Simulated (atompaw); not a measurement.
**Plane-wave convergence, PAW (atompaw) potential for Cu**

copper, PAW, made with atompaw 4.2.0.5 (PBE, scalar-relativistic). Core [Ne], reference 3s2 3p6 3d10 4s1 4p0. Waves: 3s (bound); 4s (bound); 3p (bound); 4p (bound, empty); 3d (bound); 3d channel at 0.9 Ry. Local part: vpsmatchnc scheme with l = 3 at 0.5 Ry, radius 1.30 bohr. Core correction: smooth core density matched at 0.90 bohr. Augmentation charge: besselshape compensation charge, radius 1.35 bohr; PAW radius 1.50 bohr; waves and projectors: bloechl.

The pseudo-atom Hamiltonian at the reference potential is diagonalised in spherical Bessel functions j_l(qr) that vanish at 20 bohr, with q² up to the cutoff. All-electron valence levels (Ry): 3s -8.4306, 4s -0.3388, 3p -5.3025, 4p -0.0512, 3d -0.3703.

Q: How do the lowest levels (Ry) of each channel move with the cutoff, and are there ghosts?

A:

```csv
cutoff (Ry),s #1,s #2,p #1,p #2,d #1,f #1,Σ f·Δε (mRy)
8,-0.9768,-0.0401,-0.7220,0.0121,0.0627,0.1119,47020.5
18,-2.9419,-0.2204,-1.9177,-0.0088,0.0624,0.1119,35732.6
30,-5.8600,-0.3048,-3.3892,-0.0278,0.0617,0.1119,20975.9
50,-7.8621,-0.3300,-4.6917,-0.0431,-0.0746,0.1119,7768.6
80,-8.3392,-0.3375,-5.2070,-0.0497,-0.3048,0.1119,1412.5
120,-8.4233,-0.3387,-5.2943,-0.0510,-0.3642,0.1119,125.0
180,-8.4304,-0.3388,-5.3022,-0.0511,-0.3701,0.1119,4.6
300,-8.4306,-0.3388,-5.3025,-0.0511,-0.3704,0.1119,0.0
400,-8.4306,-0.3388,-5.3025,-0.0511,-0.3704,0.1119,0.0
```

Result: no extra level below or beside the all-electron valence levels (s, p, d, f tested); 10 mRy is reached at 180 Ry and 1 mRy at 230 Ry.

Cost: the atompaw run behind this took 4.8 s of wall time on one thread (processor not recorded).
